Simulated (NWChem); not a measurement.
CH$_{6}$BF$_{2}$N; SMILES of its parts CB(F)F.N

```xyz
11

B      0.1636    -0.1042     0.0000
F      0.8713     0.2067     1.1491
F      0.8713     0.2067    -1.1491
C     -0.5566    -1.5306     0.0000
H      0.2134    -2.3190     0.0000
H     -1.1819    -1.6997    -0.8928
H     -1.1819    -1.6997     0.8928
N     -1.0296     1.0919     0.0000
H     -1.6191     1.0280    -0.8300
H     -0.5664     2.0027     0.0000
H     -1.6191     1.0280     0.8300
```
Atoms are numbered in this order, from 1.

Results from NWChem. The geometry was optimised at PBE0/def2-SVP. Level PBE/def2-SVP: single points from the atomic guess with DIIS by default; each run changes one setting, and all converged runs end within 0.3 mHa of each other.

**Question.** Which setting needs the most SCF iterations, or fails (core-Hamiltonian guess; defaults; level shift of 0.5 Ha throughout; occupation smearing of 0.005 Ha; DIIS on 20 Fock matrices)?

**Answer.** core-Hamiltonian guess, with 23 against 9 for the defaults.
| setting | SCF iterations |
|---|---|
| defaults | 9 |
| occupation smearing of 0.005 Ha | 9 |
| level shift of 0.5 Ha throughout | 13 |
| core-Hamiltonian guess | 23 |
| DIIS on 20 Fock matrices | 7 |
